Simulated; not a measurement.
C₈H₁₄O₆V⁻, that is cis-V(MeOH)2(malonaldehydate)2 with one electron more. Charge -1, multiplicity 3. Geometry PBE-D4/def2-SVP, that of the neutral quartet; atoms count from 1.

Cartesian coordinates in Å:
```
V -0.068 -0.196 0.013
O -0.041 -0.471 2.182
C 0.923 0.225 2.978
H 0.161 -1.430 2.181
H 0.859 -0.096 4.040
H 0.671 1.301 2.912
H 1.952 0.076 2.589
O 0.227 1.951 0.194
C -0.706 2.816 -0.476
H 1.130 2.123 -0.140
H -0.518 3.876 -0.202
H -1.711 2.506 -0.135
H -0.658 2.684 -1.577
O -0.241 -2.178 0.075
C -1.370 -2.808 0.054
C -2.656 -2.241 0.054
C -2.917 -0.852 0.072
O -2.038 0.082 0.063
H -1.297 -3.920 0.046
H -3.517 -2.925 0.045
H -3.983 -0.526 0.092
O 1.937 -0.245 0.119
C 2.734 -0.120 -0.887
C 2.350 0.052 -2.232
C 1.013 0.097 -2.681
O -0.048 0.030 -1.957
H 3.825 -0.153 -0.657
H 3.147 0.132 -2.987
H 0.843 0.211 -3.778
```

Single mean-field runs in def2-TZVP are fitted with def2-universal-jkfit. The charge -1 triplet is spin-contaminated (final ⟨S²⟩ up to 2.81, 2.00 for a pure state). The highest occupied level of the charge -1 triplet lies above zero (up to 1.41 eV). Energy differences put its binding near zero (0.01 eV; vertical, against the charge 0 quartet, at PBE0-D4/def2-TZVP), which leaves it undecided.

Question: Estimate the Mulliken populations from the PBE0/def2-TZVP orbitals of the program.

Answer: 
| atom | charge (e) | spin (α − β) | d electrons |
| --- | --- | --- | --- |
| V1 | 0.68 | 2.64 | 3.56 |
| O2 | -0.38 | -0.02 | – |
| C3 | -0.21 | 0.00 | – |
| H4 | 0.34 | 0.00 | – |
| H5 | 0.09 | 0.00 | – |
| H6 | 0.12 | 0.00 | – |
| H7 | 0.16 | 0.00 | – |
| O8 | -0.41 | -0.02 | – |
| C9 | -0.20 | 0.00 | – |
| H10 | 0.34 | 0.01 | – |
| H11 | 0.09 | 0.00 | – |
| H12 | 0.14 | 0.00 | – |
| H13 | 0.15 | 0.00 | – |
| O14 | -0.46 | -0.01 | – |
| C15 | 0.11 | 0.21 | – |
| C16 | -0.25 | -0.08 | – |
| C17 | 0.12 | 0.24 | – |
| O18 | -0.45 | -0.04 | – |
| H19 | 0.05 | -0.02 | – |
| H20 | 0.06 | 0.00 | – |
| H21 | 0.04 | -0.02 | – |
| O22 | -0.52 | -0.14 | – |
| C23 | 0.00 | -0.46 | – |
| C24 | -0.24 | 0.22 | – |
| C25 | 0.03 | -0.45 | – |
| O26 | -0.47 | -0.13 | – |
| H27 | 0.01 | 0.03 | – |
| H28 | 0.04 | -0.01 | – |
| H29 | 0.02 | 0.03 | – |
Mulliken values depend strongly on the basis.

Question: Where does the spin sit?

Answer: Summed by element: V 2.64, O -0.36, C -0.32, H 0.04, of 2 unpaired in all. Largest on single atoms: V1 2.64, C23 -0.46, C25 -0.45.

Question: And the Mayer bond orders between heavy atoms (over 0.3)?

Answer: V1–O14 0.59 (1.99 Å); V1–O18 0.55 (1.99 Å); V1–O22 0.57 (2.01 Å); V1–O26 0.66 (1.98 Å); O2–C3 0.96 (1.43 Å); O8–C9 0.94 (1.44 Å); O14–C15 1.37 (1.29 Å); C15–C16 1.39 (1.41 Å); C16–C17 1.36 (1.41 Å); C17–O18 1.45 (1.28 Å); O22–C23 1.30 (1.29 Å); C23–C24 1.39 (1.41 Å); C24–C25 1.37 (1.41 Å); C25–O26 1.29 (1.29 Å).
